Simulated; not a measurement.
Start from `[SiH3]S[SiH]1CO1` and change one atom or group to get `C[SiH]1CO1`.

PBE0-D4/def2-TZVP geometries, multiplicity 1. Each molecule was computed in one conformer, which needn't be the lowest.

| property | `[SiH3]S[SiH]1CO1` |
| --- | --- |
| HOMO–LUMO gap (B3LYP/def2-TZVPP) / eV | 6.58 |
| HOMO energy (B3LYP/def2-TZVPP) / eV | -7.21 |
| HOMO–LUMO gap (ωB97M-V/def2-TZVPP) / eV | 10.94 |
| LUMO energy (PBE/def2-TZVPP) / eV | -1.27 |
| HOMO–LUMO gap (PBE/def2-TZVPP) / eV | 4.93 |
| LUMO energy (ωB97M-V/def2-TZVPP) / eV | 1.33 |

Give the same properties after the change, and the shifts. (An estimate is asked.)

Computed: 
| property | `C[SiH]1CO1` | shift |
| --- | --- | --- |
| HOMO–LUMO gap (B3LYP/def2-TZVPP) / eV | 7.03 | 0.45 |
| HOMO energy (B3LYP/def2-TZVPP) / eV | -7.15 | 0.06 |
| HOMO–LUMO gap (ωB97M-V/def2-TZVPP) / eV | 11.47 | 0.53 |
| LUMO energy (PBE/def2-TZVPP) / eV | -0.74 | 0.53 |
| HOMO–LUMO gap (PBE/def2-TZVPP) / eV | 5.36 | 0.43 |
| LUMO energy (ωB97M-V/def2-TZVPP) / eV | 1.84 | 0.51 |

With PBE0 the HOMO rises by 0.07 eV and the LUMO rises by 0.56 eV, so the gap widens by about 0.49 eV. PBE moves the HOMO by 0.11 eV and ωB97M-V by -0.02 eV.

B3LYP here is the variant with VWN-RPA as its local correlation; programs differ in this.

Positive LUMOs are unbound, so they and the gaps depend on the basis.

Wall times of runs on species here (10 to 11 atoms): PBE0-D4/def2-TZVPP single point (2 runs), 2.7 to 3.1 s each on 2 to 4 threads; PBE0-D4/def2-TZVP vibrational analysis, 2.3 min on 2 threads. They ran on Arm Neoverse V2 or Intel Xeon Platinum 8488C. The hosts were shared, and the program was a development build.
